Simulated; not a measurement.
Correlation energies from several functionals, in hartree. Species: Mo+ [Kr] 4d5; Ge2+ [Ar] 3d10 4s2; Au+ [Xe] 4f14 5d10. All-electron calculation, non-relativistic Kohn-Sham, exchange-only LDA, spin-polarised, spherical densities, point nucleus. Program: a radial shooting solver on a logarithmic mesh with Libxc functionals. Every spin shell is full or empty, so the densities are truly spherical. Functionals are evaluated on that one density, not self-consistently.

| functional | Mo+ | Ge2+ | Au+ |
|---|---|---|---|
| PW92 | -3.7940 | -2.7661 | -8.1702 |
| PZ | -3.7868 | -2.7625 | -8.1764 |
| Wigner | -2.0722 | -1.6035 | -4.2337 |
| PBEsol | -2.3538 | -1.6670 | -5.3836 |
| LYP | -1.9958 | -1.4781 | -4.2616 |
| AM05 | -3.5231 | -2.5503 | -7.6986 |
| TPSS | -2.0675 | -1.4579 | -4.8089 |
| SCAN | -2.0699 | -1.4705 | -4.8460 |
| r2SCAN | -2.0849 | -1.4807 | -4.8589 |
| Tao-Mo | -1.9872 | -1.3893 | -4.7038 |

Time and hardware: 3 timed runs behind this needed 0.24 to 0.41 s of wall time each, on one thread (processor not recorded).
